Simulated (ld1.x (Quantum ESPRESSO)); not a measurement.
# Before and after: TM potential for polonium

Po, norm-conserving Troullier–Martins (Kleinman–Bylander form), made with ld1.x (Quantum ESPRESSO) 7.5 (LDA (PZ), scalar-relativistic). Core [Xe] 4f14 5d10, reference 6s1.75 6p4.25. Waves: 6s (bound): rc 1.80 bohr; 6d channel at 0.35 Ry: rc 1.85 bohr; 6p (bound): rc 2.40 bohr. Local part: the p channel. Core correction: none.

Change: functional PBEsol.

Cutoffs: the cutoffs (Ry, on a coarse ladder) from which the occupation-weighted sum of valence levels, in a spherical-Bessel basis at the reference potential, stays within 10 and 1 mRy of its value at 400 Ry; they do not see the model core or the augmentation charge, which bear on the density cutoff. Errors are all-electron minus pseudo energies relative to the spin-unpolarised reference configuration.

Question: Predict the effect on cutoff, ghosts and configuration errors.

Answer: The potential gets neither clearly harder nor softer (30 Ry and 50 Ry → 30 Ry and 50 Ry); both files keep a bound ghost (d); the number of tests with a reliable result goes from 9 to 7; of the 7 tests that both files solve, the error grows in 2 and shrinks in 4 by more than 15 % and 0.3 meV (median size 6.0 → 7.1 meV).

| quantity | base | changed |
| --- | --- | --- |
| cutoff, loose | 30 Ry | 30 Ry |
| cutoff, tight | 50 Ry | 50 Ry |
| bound ghosts | d | d |
| error for 6s2 6p4, meV [ΔE -2.86 → -2.84 eV] | +1.2 | +0.8 |
| error for 6s2 6p3, meV [ΔE 6.58 → 6.41 eV] | +3.3 | -7.1 |
| error for 6s2 6p2, meV [ΔE 23.86 → 23.46 eV] | +21 | -32 |
| error for 6s2 6p0, meV [ΔE 84.75 → 83.64 eV] | +232 | -95 |
| error for 6s1 6p5, meV [ΔE 8.71 → 8.65 eV] | +6.0 | +1.7 |
| error for 6s1 6p4, meV [ΔE 18.82 → 18.60 eV] | +5.0 | -2.7 |
| error for 6s2 6p1, meV [ΔE 49.74 → 49.02 eV] | +78 | -76 |
| s: phases at 2.59 bohr within 0.05 rad from the reference energy up to (Ry; the scan ends near 5) | 1.8 | 1.8 |
| p: phases at 2.59 bohr within 0.05 rad from the reference energy up to (Ry; the scan ends near 5) | 3.3 | 3.3 |
| d: phases at 2.59 bohr within 0.05 rad from the reference energy up to (Ry; the scan ends near 5) | to the end of the scan | to the end of the scan |

 A true bound ghost makes a file unfit for plane-wave use even where its test errors are small: the radial tests pick states by their node count and pass the ghost by.

The phases are scanned on a grid, which can step over a narrow ghost, so a range of agreement may be shorter than given.

Of two timed runs behind this, the shorter took 2.2 s of wall time and the longer 3.5 s, on one thread (processor not recorded).
